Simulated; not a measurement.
A set of 12 reactions (ligand exchange), with CCSD(T)/CBS values in kJ/mol:

```csv
reaction,ΔE
`CCB(N)S` + H–F → `CCB(F)S` + NH₃,-19.3
`CCC[BH][AlH2]` + CH₃NH₂ → `CN[BH][AlH2]` + `CCC`,-155.5
`[SH][GeH]1[CH2][NH]1` + H–F → `[F][GeH]1[CH2][NH]1` + H₂S,3.6
`[GaH2][CH]1CO1` + `[OH][AlH2]` → `[AlH2][O][GaH2]` + `C1CO1`,-97.4
`C[CH2][Al]([CH3])[OH]` + HCl → `C[CH2][Al]([OH])[Cl]` + CH₄,-180.2
`C=C[SiH2]S[SiH](F)F` + H₂S → `C=C[SiH2]S` + `F[SiH](F)S`,11.0
`C#[C][Hf]([OH])([F])[F]` + H₂S → `[OH][Hf]([F])([F])[SH]` + `C#C`,-57.1
`BOB[SiH2][AlH2]` + `[BH2][AlH][OH]` → `B[O][AlH][BH2]` + `OB[SiH2][AlH2]`,-27.8
`[F][Al]([F])[Cl]` + CH₃SH → `C[S][Al]([F])[Cl]` + H–F,67.0
`C[CH2][In]([F])[SH]` + H–F → `[F][In]([F])[SH]` + `CC`,-57.5
`OB/C=[N]/[GeH3]` + `N[SiH3]` → `[SiH3][NH][GeH3]` + `N=CBO`,-24.3
`[SiH3][CH2][GaH][SH]` + `O[SiH](O)Br` → `O[SiH](Br)O[SiH3]` + `[CH3][GaH][SH]`,-95.1
```

Isolated molecules relaxed with PBE0-D4/def2-TZVP; ΔE leaves out vibrations. CCSD(T)/CBS adds triple-zeta CCSD(T) − MP2 to the extrapolated MP2 energy (def2 sets, frozen cores). This one scheme is used for every species. DFT in def2-TZVPP. B3LYP here is the variant with VWN-RPA as its local correlation; programs differ in this. Elements past krypton have def2 core potentials. For Br, Ga, Ge, Hf, In outer-core shells are correlated without core-valence functions, which leaves a few kJ/mol of doubt a bond. Scalar relativity is left out up to krypton. Each species was taken in one conformer, which may not be the lowest.

Give the mean, mean absolute and largest difference (level minus CCSD(T)/CBS, kJ/mol) for: PBE-D4, r2SCAN-D4, PBE0-D4, B3LYP-D4, ωB97X-V, ωB97M-V, PBE, r2SCAN, PBE0, SCS-MP2/def2-TZVPP, CCSD/def2-TZVPP, CCSD(T)/def2-TZVPP, SCS-MP2/def2-QZVPP, CCSD/CBS(def2). (An estimate is asked.)

Computed: 
| level | mean | mean absolute | largest |
| --- | --- | --- | --- |
| PBE-D4 | 1.3 | 4.8 | 13.4 |
| r2SCAN-D4 | -2.8 | 4.3 | -13.4 |
| PBE0-D4 | 0.3 | 2.9 | -8.8 |
| B3LYP-D4 | -2.3 | 4.6 | -11.1 |
| ωB97X-V | -3.5 | 4.5 | -15.6 |
| ωB97M-V | -2.2 | 2.9 | -10.6 |
| PBE | -0.5 | 6.3 | 12.1 |
| r2SCAN | -3.4 | 5.1 | -15.0 |
| PBE0 | -1.4 | 3.6 | 7.6 |
| SCS-MP2/def2-TZVPP | -2.5 | 4.8 | -10.0 |
| CCSD/def2-TZVPP | -1.9 | 4.1 | -8.1 |
| CCSD(T)/def2-TZVPP | -0.9 | 2.7 | -5.1 |
| SCS-MP2/def2-QZVPP | -2.2 | 4.0 | -7.8 |
| CCSD/CBS(def2) | -1.0 | 2.1 | 4.1 |

The largest T1 diagnostic in the set is 0.017, for `BOB[SiH2][AlH2]` (customary mark 0.02).

CCSD(T)/CBS is a level of theory with its own doubt, and the functionals carry their triple-zeta basis error, so these figures describe this set and don't rank the functionals.

Wall times of runs on species here (2 to 15 atoms): PBE-D4/def2-TZVPP single point (43 runs), 0.2 to 6 s each on 2 to 4 threads, plus one NVIDIA H100 GPU for one of the runs; B3LYP-D4/def2-TZVPP single point (43 runs), 0.25 to 15 s each on 2 to 4 threads, plus one NVIDIA H100 GPU for one of the runs; B97M-V/def2-TZVPP single point (39 runs), 0.45 to 19 s each on 2 to 4 threads; CCSD(T)/def2-QZVPP single point (11 runs), 0.75 s to 4.8 min each on 2 to 4 threads; PBE0-D4/def2-TZVP relaxation (43 runs), 0.6 s to 4.9 min each on 2 to 4 threads, plus one NVIDIA H100 GPU for one of the runs; PBE0-D4/def2-TZVP vibrational analysis (39 runs), 1.2 s to 6.2 min each on 2 to 4 threads. They ran on various AMD EPYC, Arm Neoverse and Intel Xeon processors (where recorded). Some hosts and some GPUs were shared, so the times are rough. The program was a development build.
